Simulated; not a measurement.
Species: Te+. Configuration: [Kr] 4d10 5p3 4f2 (not the ground configuration).

Method: Dirac Kohn-Sham, LDA (Slater exchange, Perdew-Wang correlation), spin-unpolarised, spherical densities, finite nucleus; open shells are shared between the two j in proportion to 2j + 1; Fermi nuclear charge, rms radius 4.7423 fm; computed with a radial shooting solver on a logarithmic mesh with Libxc functionals.

Energy parts (eV):
| part | energy |
|---|---|
| total | -184728.162 |
| kinetic | 195294.500 |
| electron-nucleus | -447879.105 |
| Hartree | 72471.139 |
| exchange-correlation | -4614.695 |

Orbitals (lengths in bohr, moments of r in powers of bohr; r(90%) holds 90 % of the orbital's charge):
1s1/2: occ. 2; eigenvalue (eV) -31590.44; r(90%) 0.0500; small-component weight 3.66e-02
2s1/2: occ. 2; eigenvalue (eV) -4861.927; r(90%) 0.185; small-component weight 7.79e-03
2p1/2: occ. 2; eigenvalue (eV) -4559.241; r(90%) 0.165; small-component weight 7.82e-03
2p3/2: occ. 4; eigenvalue (eV) -4285.122; r(90%) 0.173; small-component weight 7.44e-03
3s1/2: occ. 2; eigenvalue (eV) -983.9896; r(90%) 0.474; small-component weight 2.29e-03
3p1/2: occ. 2; eigenvalue (eV) -859.2672; r(90%) 0.470; small-component weight 2.23e-03
3p3/2: occ. 4; eigenvalue (eV) -808.1859; r(90%) 0.486; small-component weight 2.13e-03
3d3/2: occ. 4; eigenvalue (eV) -587.2379; r(90%) 0.464; small-component weight 2.01e-03
3d5/2: occ. 6; eigenvalue (eV) -576.5429; r(90%) 0.469; small-component weight 1.98e-03
4s1/2: occ. 2; eigenvalue (eV) -184.6340; r(90%) 1.10; small-component weight 6.48e-04
4p1/2: occ. 2; eigenvalue (eV) -141.6661; r(90%) 1.17; small-component weight 5.87e-04
4p3/2: occ. 4; eigenvalue (eV) -131.8363; r(90%) 1.22; small-component weight 5.53e-04
4d3/2: occ. 4; eigenvalue (eV) -63.0438; r(90%) 1.46; small-component weight 4.12e-04
4d5/2: occ. 6; eigenvalue (eV) -61.5458; r(90%) 1.48; small-component weight 4.03e-04
4f5/2: occ. 0.857143; eigenvalue (eV) -3.0945; r(90%) 8.58; small-component weight 2.04e-05
4f7/2: occ. 1.14286; eigenvalue (eV) -3.0891; r(90%) 8.60; small-component weight 2.01e-05
5p1/2: occ. 1; eigenvalue (eV) -22.2657; r(90%) 3.22; small-component weight 9.46e-05
5p3/2: occ. 2; eigenvalue (eV) -21.0456; r(90%) 3.33; small-component weight 8.89e-05

The highest occupied level is 4f7/2 at -3.089 eV. Summed over all electrons, <r^2> = 102.9 bohr^2, which gives a Langevin (diamagnetic) susceptibility term of -81.5 x 10^-6 cm^3/mol. The density falls to 0.001 e/bohr^3 at r = 5.10 bohr. The electron density at the nucleus is 2.269e+05 e/bohr^3.

Run time: the run behind this took 0.16 s on one thread (processor not recorded).
